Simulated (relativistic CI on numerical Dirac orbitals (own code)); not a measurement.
Calculated levels, At LXXXI

Calculated at this level of theory: Dirac-Coulomb-Breit CI, separate exchange-only KLI orbitals for each configuration, QED by a radiative potential, unscaled Slater integrals (own radial code, finite nucleus).

CI space (outside the closed core 1s2): 2s2 2p, 2s 2p2, 2p3, 2s2 3s, 2p2 3s, 2p2 3p, 2s2 3p, 2p2 3d, 2s2 3d, 2s 2p 3s, 2s 2p 3p, 2s 2p 3d, 2s2 4s, 2s2 4p, 2s2 4d, 2s2 4f. Levels of other configurations are missing.

| No. | Configuration | Term | J | E (10³ cm⁻¹) | % | Landé g | jj configuration (%) |
| --- | --- | --- | --- | --- | --- | --- | --- |
| 41 | 2p2 3p | 2P° | 3/2 | 132184 | 33 | 1.308 | 2p1/2^2 3p3/2 (94) |
| 42 | 2p2 3d | 2D | 3/2 | 132566 | 43 | 0.777 | 2p1/2^2 3d3/2 (98) |
| 43 | 2p2 3d | 2D | 5/2 | 134361 | 36 | 1.181 | 2p1/2^2 3d5/2 (98) |
| 44 | 2s 2p 3s | 4P° | 5/2 | 143906 | 100 | 1.551 | 2s 2p3/2 3s (100) |
| 45 | 2s 2p 3s | 2P° | 3/2 | 144187 | 75 | 1.373 | 2s 2p3/2 3s (100) |
| 46 | 2s 2p 3s | 2P° | 1/2 | 144877 | 90 | 0.823 | 2s 2p3/2 3s (100) |
| 47 | 2s 2p 3p | 4P | 3/2 | 144911 | 45 | 1.606 | 2s 2p3/2 3p1/2 (100) |
| 48 | 2s 2p 3p | 2D | 5/2 | 144913 | 44 | 1.287 | 2s 2p3/2 3p1/2 (100) |
| 49 | 2s 2p 3s | 2P° | 3/2 | 144956 | 82 | 1.365 | 2s 2p3/2 3s (99) |
| 50 | 2s 2p 3p | 2P | 1/2 | 145784 | 46 | 1.261 | 2s 2p3/2 3p1/2 (99) |
| 51 | 2s 2p 3p | 2D | 3/2 | 145795 | 61 | 0.957 | 2s 2p3/2 3p1/2 (99) |
| 52 | 2p2 3s | 4P | 3/2 | 146884 | 88 | 1.637 | 2p1/2 2p3/2 3s (99) |
| 53 | 2p2 3s | 2P | 1/2 | 146990 | 66 | 1.280 | 2p1/2 2p3/2 3s (99) |
| 54 | 2p2 3s | 2D | 5/2 | 147031 | 65 | 1.288 | 2p1/2 2p3/2 3s (99) |
| 55 | 2p2 3s | 2D | 3/2 | 147116 | 64 | 0.934 | 2p1/2 2p3/2 3s (100) |
| 56 | 2p2 3p | 4P° | 1/2 | 147543 | 49 | 1.722 | 2p1/2 2p3/2 3p1/2 (100) |
| 57 | 2p2 3p | 4D° | 3/2 | 147592 | 54 | 1.110 | 2p1/2 2p3/2 3p1/2 (100) |
| 58 | 2p2 3p | 2F° | 5/2 | 147692 | 51 | 1.023 | 2p1/2 2p3/2 3p1/2 (100) |
| 59 | 2p2 3p | 2P° | 3/2 | 148205 | 43 | 1.285 | 2p1/2 2p3/2 3p1/2 (99) |
| 60 | 2s 2p 3p | 4D | 7/2 | 151339 | 100 | 1.389 | 2s 2p3/2 3p3/2 (100) |
| 61 | 2s 2p 3p | 2P | 3/2 | 151453 | 55 | 1.462 | 2s 2p3/2 3p3/2 (100) |
| 62 | 2s 2p 3p | 4P | 5/2 | 151641 | 53 | 1.377 | 2s 2p3/2 3p3/2 (100) |
| 63 | 2s 2p 3p | 2S | 1/2 | 151692 | 47 | 1.326 | 2s 2p3/2 3p3/2 (100) |
| 64 | 2s 2p 3d | 4D° | 5/2 | 152017 | 44 | 1.202 | 2s 2p3/2 3d3/2 (100) |
| 65 | 2s 2p 3d | 4D° | 3/2 | 152078 | 43 | 1.296 | 2s 2p3/2 3d3/2 (100) |
| 66 | 2s 2p 3d | 2F° | 7/2 | 152098 | 45 | 1.176 | 2s 2p3/2 3d3/2 (99) |
| 67 | 2s 2p 3d | 4P° | 1/2 | 152137 | 82 | 2.112 | 2s 2p3/2 3d3/2 (100) |
| 68 | 2s 2p 3p | 2D | 5/2 | 152311 | 71 | 1.248 | 2s 2p3/2 3p3/2 (100) |
| 69 | 2s 2p 3p | 2P | 3/2 | 152500 | 57 | 1.215 | 2s 2p3/2 3p3/2 (100) |
| 70 | 2s 2p 3p | 2S | 1/2 | 152545 | 59 | 1.712 | 2s 2p3/2 3p3/2 (100) |
| 71 | 2s 2p 3d | 2D° | 3/2 | 152914 | 62 | 0.893 | 2s 2p3/2 3d3/2 (97) |
| 72 | 2s 2p 3d | 2F° | 5/2 | 152954 | 68 | 0.915 | 2s 2p3/2 3d3/2 (100) |
| 73 | 2s 2p 3d | 2P° | 1/2 | 153053 | 72 | 0.595 | 2s 2p3/2 3d3/2 (99) |
| 74 | 2s 2p 3d | 4F° | 9/2 | 153527 | 100 | 1.298 | 2s 2p3/2 3d5/2 (100) |
| 75 | 2s 2p 3d | 2D° | 5/2 | 153766 | 41 | 1.295 | 2s 2p3/2 3d5/2 (98) |
| 76 | 2s 2p 3d | 4D° | 7/2 | 153819 | 51 | 1.264 | 2s 2p3/2 3d5/2 (97) |
| 77 | 2s 2p 3d | 2D° | 3/2 | 153899 | 38 | 1.159 | 2s 2p3/2 3d5/2 (91) |
| 78 | 2s 2p 3d | 2P° | 1/2 | 154064 | 73 | 0.874 | 2s 2p3/2 3d5/2 (85) |
| 79 | 2p2 3p | 4D° | 5/2 | 154228 | 51 | 1.396 | 2p1/2 2p3/2 3p3/2 (99) |
| 80 | 2p2 3p | 2P° | 1/2 | 154302 | 32 | 1.466 | 2p1/2 2p3/2 3p3/2 (87) |
| 81 | 2p2 3p | 2F° | 7/2 | 154328 | 54 | 1.203 | 2p1/2 2p3/2 3p3/2 (82) |
| 82 | 2p2 3p | 2D° | 3/2 | 154344 | 49 | 1.101 | 2p1/2 2p3/2 3p3/2 (94) |
| 83 | 2p2 3p | 4S° | 3/2 | 154576 | 34 | 1.414 | 2p1/2 2p3/2 3p3/2 (99) |
| 84 | 2s 2p 3d | 2F° | 7/2 | 154587 | 63 | 1.166 | 2s 2p3/2 3d5/2 (84) |
| 85 | 2p2 3p | 2D° | 5/2 | 154607 | 43 | 1.164 | 2p1/2 2p3/2 3p3/2 (64) |

Energies count from the lowest computed level; ° marks odd parity. Filled j subshells are mostly left out of the jj labels.

The mean weight of the leading LS term, summed over parents, in these 45 levels is 58 %, and that of the leading jj configuration (from the same eigenvectors) 97 %, so jj coupling describes them better and the LS labels are nominal.

At this charge energies of transitions that change n are usually good to better than 1 %, and those within a shell (Δn = 0) to a few per cent.

LS names give the leading component of a level, which can be under half, so a name can repeat, a term be missing and a line seem to break the LS rules.

Time and hardware: the run behind this took 0.83 s on one thread (processor not recorded).
